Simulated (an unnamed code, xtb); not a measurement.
## Relative energy of two structures of AlGaH5N

We compare X, `[AlH2][NH][GaH2]`, a singlet, with Y, a singlet given by its coordinates. Both are isolated molecules in the gas phase, relaxed with B3LYP-D3(BJ)/def2-SVP; the shapes shown needn't be the lowest conformers.

X (Å):

```xyz
8

Al   -0.9551    1.2274    0.9010
Ga    1.2119   -0.5891   -0.7863
N     0.1264    0.8782   -0.4890
H    -1.7840    2.5781    0.9015
H    -1.0278    0.1608    2.0663
H     0.1687    1.5706   -1.2378
H     2.0510   -0.6090   -2.1117
H     1.2063   -1.7007    0.3159
```

Y (Å):

```xyz
8

Al    0.3447    0.2717   -0.7061
Ga    2.4454    1.6737    0.0703
N     0.6932    0.6900    1.1242
H     0.6464    1.8346   -1.1907
H     0.9635   -0.0429    1.7811
H     1.9162   -0.2034   -0.9696
H    -0.9075   -0.5596   -1.1966
H     0.0937    1.3433    1.6298
```

Close contacts (Å): Al1–Ga2 2.64, Al1–N3 1.91, Ga2–N3 2.27, Al1–H4 1.66, Al1–H6 1.66, Al1–H7 1.58, Ga2–H4 2.20, Ga2–H6 2.21, N3–H5 1.02, N3–H8 1.02.

Problem. Estimate which is lower in electronic energy at CCSD(T)/def2-TZVP, and by roughly how much.

Solution. Too close to call at this level: CCSD(T)/def2-TZVP gives E(Y) − E(X) = −1.53 kcal/mol.

Level by level:

| level | geometry | E(Y) − E(X) (kcal/mol) | departure from the last row (kcal/mol) | job, with rough time for the two |
| --- | --- | --- | --- | --- |
| GFN2-xTB | GFN2-xTB | −34.44 | −32.90 | optimisation |
| HF/STO-3G | GFN2-xTB | +53.55 | +55.08 | single point, 0.62 s |
| r2SCAN-D4/def2-SVP | GFN2-xTB | −3.92 | −2.39 | single point, 1.5 s |
| B3LYP-D3(BJ)/def2-SVP | B3LYP-D3(BJ)/def2-SVP | −9.57 | −8.04 | optimisation, 17 s |
| HF/def2-TZVP | B3LYP-D3(BJ)/def2-SVP | +2.34 | +3.87 | part of the CCSD(T) run |
| MP2/def2-TZVP | B3LYP-D3(BJ)/def2-SVP | +1.72 | +3.26 | part of the CCSD(T) run |
| CCSD(T)/def2-TZVP | B3LYP-D3(BJ)/def2-SVP | −1.53 |  | single point, 16 s |

HF/STO-3G, HF/def2-TZVP, MP2/def2-TZVP put the two in the other order. The largest departure from CCSD(T)/def2-TZVP is that of HF/STO-3G, 55.08 kcal/mol.

With harmonic frequencies from B3LYP-D3(BJ)/def2-SVP (ideal gas, rigid rotor, one conformer each, 298.15 K, 1 atm): the zero-point term adds +2.67 kcal/mol; ΔH is +0.95 and ΔG +1.23 kcal/mol.

The correlated steps freeze 15 core orbitals; the filled d shell of Ga is correlated, in a basis made for valence electrons. Programs: unnamed code, xtb 6.7.1; the last row on 2 threads of Intel(R) Xeon(R) 6975P-C (Granite Rapids) on a shared host.
